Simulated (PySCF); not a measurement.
MH for M along the sixth-period p block

PBE with triple-zeta basis sets in PySCF, for the lowest determinant that a PBE0 search found; no spin–orbit coupling. De refers to high-spin ground-configuration atoms. A positive dipole means M(−)H(+).

```
 M         basis  state (unpaired electrons)  Re (Å)  ωe (cm⁻¹)  De (eV)  μ (D)
Tl    def2-TZVPP      singlet (closed shell)   1.926       1322     2.55  -1.49
Pb    def2-TZVPP               doublet (π ↑)   1.869       1545     2.51  -1.13
Bi    def2-TZVPP              triplet (π ↑↑)   1.813       1738     2.47  -0.73
At  x2c-TZVPPall      singlet (closed shell)   1.711       2112     3.19   0.10
```

The shortest bond is that of HAt (1.711 Å), the longest that of TlH (1.926 Å).

The rows differ in basis set, which adds steps of its own.

The state changes along the series, so neighbouring rows are not always alike in their bonding.

Spin–orbit coupling is left out, which matters for elements this heavy, above all for dissociation energies. States were picked by a PBE0 search and need not be the measured ground states.
